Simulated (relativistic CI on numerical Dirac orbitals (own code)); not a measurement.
## Sg LIV: q coefficients and field-shift factors

Calculated at this level of theory: Dirac-Coulomb-Breit CI, separate exchange-only KLI orbitals for each configuration, derivatives by finite differences, unscaled Slater integrals, QED left out (own radial code, finite nucleus).

Configurations in the expansion (outside the closed core [Kr] 4d10): 4f7.

With x = (α/α₀)² − 1 an excitation energy changes as ω = ω₀ + qx; K = 2q/ω₀ is the relative enhancement. Terms are leading LS components, so labels can repeat. The field-shift factor is F = δν/δ⟨r²⟩ for the transition from the lowest level.

Lowest level 4f7 4D°_7/2.

| Level | ω₀ (cm⁻¹) | q (cm⁻¹) | F (GHz/fm²) |
| --- | --- | --- | --- |
| 4f7 6P°_7/2 | 176616 | 227500 | 55.2 |
| 4f7 4H°_9/2 | 236995 | 212700 | 55.5 |
| 4f7 4F°_5/2 | 238180 | 220000 | 56.8 |
| 4f7 4K°_17/2 | 250270 | 204300 | 55.4 |
| 4f7 2H°_11/2 | 274592 | 215800 | 58.4 |
| 4f7 4D°_7/2 | 275646 | 227700 | 60.6 |
| 4f7 2I°_13/2 | 281452 | 211800 | 58.1 |
| 4f7 4S°_3/2 | 292908 | 242000 | 64.2 |
| 4f7 2G°_9/2 | 296860 | 216700 | 59.5 |
| 4f7 4I°_15/2 | 307121 | 219800 | 61.2 |
| 4f7 4H°_11/2 | 330549 | 222400 | 62.6 |
| 4f7 4D°_5/2 | 336103 | 234600 | 65 |
| 4f7 4H°_13/2 | 348527 | 219300 | 62.9 |

At this charge energies of transitions that change n are usually good to better than 1 %, and those within a shell (Δn = 0) to a few per cent.

(1) Which transition from the lowest level has the largest |K|?

Results:

(1) 4f7 6P°_7/2 at 176616 cm⁻¹, K = 2.58.
